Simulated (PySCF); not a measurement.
H₃NSZn (SMILES [NH2][Zn][SH]), singlet, geometry from GFN2-xTB (such geometries of metal compounds can be far from the true shape).

Here is a job for PySCF.
```python
from pyscf import gto, scf, dft, solvent

mol = gto.M(
    atom='''
Zn   -0.143421    0.087045   -0.395407
N    -0.175423    1.671946   -1.341827
H    -1.085551    2.053410   -1.564527
H     0.355430    1.705488   -2.202255
S     0.392425   -0.992103    1.492027
H    -0.018098   -2.200234    1.149356
''',
    basis='6-31g',
    charge=0,
    spin=0,
    verbose=4,
)

mf = dft.RKS(mol)
mf.xc = 'pbe'
mf = mf.PCM()
mf.with_solvent.method = 'IEF-PCM'
mf.with_solvent.eps = 78.3553
mf.kernel()
```

Q: What Mulliken (on the basis functions themselves) charges in atom order does PBE/6-31G, IEF-PCM(water) run with PySCF give?

A: Zn1 0.72, N2 -0.94, H3 0.31, H4 0.31, S5 -0.50, H6 0.10

Q: Estimate the number of basis functions that PBE/6-31G, IEF-PCM(water) returns for this input.

A: 55

Q: Estimate the total energy that PBE/6-31G, IEF-PCM(water) returns for this input.

A: -2233.2949 Eh

Q: Predict the HOMO-LUMO gap from PBE/6-31G, IEF-PCM(water).

A: 3.91 eV
